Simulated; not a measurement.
At, configuration [Hg] 6p5. Method: Dirac Kohn-Sham, XLYP, spin-unpolarised, spherical densities, point nucleus; open shells are shared between the two j in proportion to 2j + 1; computed with a radial shooting solver on a logarithmic mesh with Libxc functionals.

Normalised radial functions P(r) = r R(r) (large component), r in bohr:

```
   r/bohr * 6p1/2 (the largest magnitude, 0.74, reaches the edge; | marks zero)
 0.001276                             *
 0.001729                             *
 0.002362                             *
 0.003201                             |*
 0.004339                             |*
 0.005927                             |*
 0.008033                             | *
  0.01089                             | *
  0.01487                             |  *
  0.02016                             |   *
  0.02732                             |   *
  0.03732                             |   *
  0.05058                             | *
  0.06855                           * |
  0.09365                        *    |
   0.1269                       *     |
    0.172                            *|
    0.235                             |      *
   0.3185                             |       *
   0.4351                           * |
   0.5897                 *           |
   0.7991                   *         |
    1.092                             |    *
     1.48                             |                    *
    2.005                             |                          *
     2.74                             |                     *
    3.713                             |           *
    5.032                             |    *
    6.874                             |*
    9.316                             *
```

6p1/2: eigenvalue -8.728 eV, 4 radial nodes at r = 0.0596, 0.176, 0.416, 0.997 bohr, <r> = 2.38 bohr, 90 % of the charge inside 3.55 bohr.

Cost: the calculation behind this took 0.17 s of wall time on one thread (processor not recorded).
